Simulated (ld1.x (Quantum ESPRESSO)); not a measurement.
**How hard is this neptunium TM potential?**

Np (Z = 93), norm-conserving Troullier–Martins (Kleinman–Bylander form), made with ld1.x (Quantum ESPRESSO) 7.5 (LDA (PZ), scalar-relativistic). Core [Xe] 4f14 5d10, reference 5f4 6s2 6p6 6d1 7s1.75 7p0.25. Waves: 6p (bound): rc 2.55 bohr; 6d (bound): rc 3.10 bohr; 5f (bound): rc 1.40 bohr; 6s (bound): rc 1.40 bohr. Local part: the s channel. Core correction: Bessel-smoothed model core inside 1.15 bohr.

Occupied shells without a wave of their own: 7p, 7s. They enter only through the test configuration that unscreens the potential, and ld1.x also counts them in the model core charge.

The pseudo-atom Hamiltonian at the reference potential is diagonalised in spherical Bessel functions j_l(qr) that vanish at 20 bohr, with q² up to the cutoff. All-electron valence levels (Ry): 6p -1.8008, 7p -0.1036, 6d -0.1996, 5f -0.3515, 6s -3.7161, 7s -0.3472.

Problem. How do the lowest levels (Ry) of each channel move with the cutoff, and are there ghosts?

Solution.

```
cutoff (Ry)     p #1     p #2     d #1    d #2     f #1    f #2     s #1     s #2     s #3  Σ f·Δε (mRy)
          8  -1.7875  -0.1036  -0.1941  0.0386   0.0844  0.1892  -3.0608  -0.2616  -0.0005        3298.9
         18  -1.7994  -0.1056  -0.1996  0.0381   0.0842  0.1876  -3.6426  -0.3400  -0.0128        1920.1
         40  -1.8008  -0.1061  -0.1996  0.0381   0.0837  0.1796  -3.6937  -0.3492  -0.0142        1791.7
         60  -1.8008  -0.1061  -0.1996  0.0381  -0.0634  0.0857  -3.7140  -0.3523  -0.0146        1157.0
        110  -1.8008  -0.1061  -0.1996  0.0381  -0.3493  0.0849  -3.7160  -0.3525  -0.0146           9.0
        180  -1.8008  -0.1061  -0.1996  0.0381  -0.3514  0.0849  -3.7161  -0.3525  -0.0146           0.2
        400  -1.8008  -0.1061  -0.1996  0.0381  -0.3514  0.0849  -3.7161  -0.3525  -0.0146           0.0
```

Result: no extra level below or beside the all-electron valence levels (p, d, f, s tested); 10 mRy is reached at 110 Ry and 1 mRy at 140 Ry.

ld1.x takes every shell without a wave as core, so the model core holds the 7p, 7s electrons as well and exchange and correlation see them twice. This cancels in the reference configuration, but the file is broken for other ones, and its errors say nothing about a proper core correction. Its largest configuration-test error is -1404 meV.

Timing: the run behind this took 2.5 s on one thread (processor not recorded).
